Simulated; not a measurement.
Ba+, 55 electrons, occupied as [Xe] 6s0.75 5d0.25 (fractional occupations, a model configuration).

All-electron calculation, Dirac Kohn-Sham, exchange-only B88, spin-unpolarised, spherical densities, point nucleus; open shells fill j = l - 1/2 first. Program: a radial shooting solver on a logarithmic mesh with Libxc functionals.

Energy parts (Ry):
| part | energy |
|---|---|
| total | -16274.0493 |
| kinetic | 17379.7775 |
| electron-nucleus | -39568.0579 |
| Hartree | 6306.1610 |
| exchange | -391.9298 |

Orbitals (lengths in bohr, moments of r in powers of bohr):
1s1/2: occ. 2; eigenvalue (Ry) -2737.020; <1/r> 60.71; <r^2> 0.0008883
2s1/2: occ. 2; eigenvalue (Ry) -432.6890; <1/r> 14.25; <r^2> 0.01415
2p1/2: occ. 2; eigenvalue (Ry) -407.6142; <1/r> 14.24; <r^2> 0.01041
2p3/2: occ. 4; eigenvalue (Ry) -379.5440; <1/r> 12.99; <r^2> 0.01168
3s1/2: occ. 2; eigenvalue (Ry) -91.54456; <1/r> 5.120; <r^2> 0.09734
3p1/2: occ. 2; eigenvalue (Ry) -81.02143; <1/r> 5.032; <r^2> 0.09214
3p3/2: occ. 4; eigenvalue (Ry) -75.59703; <1/r> 4.723; <r^2> 0.09988
3d3/2: occ. 4; eigenvalue (Ry) -57.13020; <1/r> 4.585; <r^2> 0.08262
3d5/2: occ. 6; eigenvalue (Ry) -55.97374; <1/r> 4.506; <r^2> 0.08483
4s1/2: occ. 2; eigenvalue (Ry) -18.18563; <1/r> 2.103; <r^2> 0.5127
4p1/2: occ. 2; eigenvalue (Ry) -14.36174; <1/r> 1.998; <r^2> 0.5528
4p3/2: occ. 4; eigenvalue (Ry) -13.22931; <1/r> 1.897; <r^2> 0.5968
4d3/2: occ. 4; eigenvalue (Ry) -6.98551; <1/r> 1.670; <r^2> 0.7348
4d5/2: occ. 6; eigenvalue (Ry) -6.79320; <1/r> 1.645; <r^2> 0.7533
5s1/2: occ. 2; eigenvalue (Ry) -2.77248; <1/r> 0.8072; <r^2> 3.028
5p1/2: occ. 2; eigenvalue (Ry) -1.78403; <1/r> 0.7029; <r^2> 3.953
5p3/2: occ. 4; eigenvalue (Ry) -1.63172; <1/r> 0.6675; <r^2> 4.329
6s1/2: occ. 0.75; eigenvalue (Ry) -0.50473; <1/r> 0.2834; <r^2> 22.23
5d3/2: occ. 0.25; eigenvalue (Ry) -0.44677; <1/r> 0.4037; <r^2> 12.37
5d5/2: occ. 0; eigenvalue (Ry) -0.43657; <1/r> 0.3960; <r^2> 12.82

The highest occupied level is 5d3/2 at -6.079 eV. Summed over all electrons, <r^2> = 64.73 bohr^2, which gives a Langevin (diamagnetic) susceptibility term of -51.3 x 10^-6 cm^3/mol. The density falls to 0.001 e/bohr^3 at r = 4.60 bohr.

Cost: the run behind this needed 0.2 s (wall time) on one thread (processor not recorded).
